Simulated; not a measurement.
Species: Fr11+. Configuration: [Xe] 4f14 5d8 (the NIST ground configuration). Calculated with a radial shooting solver on a logarithmic mesh with Libxc functionals: scalar-relativistic Kohn-Sham, BLYP, spin-polarised, spherical densities, finite nucleus; open shells are filled with parallel spins first (spin-orbit coupling, left out, can overturn this in heavy ions); Fermi nuclear charge, rms radius 5.6951 fm.

Unscreened Slater integrals over Kohn-Sham orbitals (cm^-1). They are taken over the spin-up orbitals. Empty in this configuration: 6s.

| integral | value |
|---|---|
| F0(5d,5d) | 204020 |
| F2(5d,5d) | 109240 |
| F4(5d,5d) | 74664 |
| F0(5d,5p) | 218510 |
| F2(5d,5p) | 114970 |
| G1(5d,5p) | 142980 |
| G3(5d,5p) | 90434 |
| F0(5d,5s) | 227310 |
| G2(5d,5s) | 100610 |
| F0(5d,6s) | 154240 |
| G2(5d,6s) | 28782 |
| F0(5p,5p) | 237740 |
| F2(5p,5p) | 128920 |
| F0(5p,5s) | 250110 |
| G1(5p,5s) | 167350 |
| F0(5p,6s) | 159230 |
| G1(5p,6s) | 15778 |
| F0(5s,5s) | 265570 |
| F0(5s,6s) | 162360 |
| G0(5s,6s) | 9818.4 |
| F0(6s,6s) | 133820 |

Derived for the open shells (J is the average intra-shell exchange parameter used in DFT+U). 5d: Racah B = F2/49 - 5 F4/441 = 1383 cm^-1, C = 35 F4/441 = 5926 cm^-1, C/B = 4.29, F4/F2 = 0.683, J = (F2 + F4)/14 = 13140 cm^-1.

Timing: the run behind this took 0.3 s on one thread (processor not recorded).
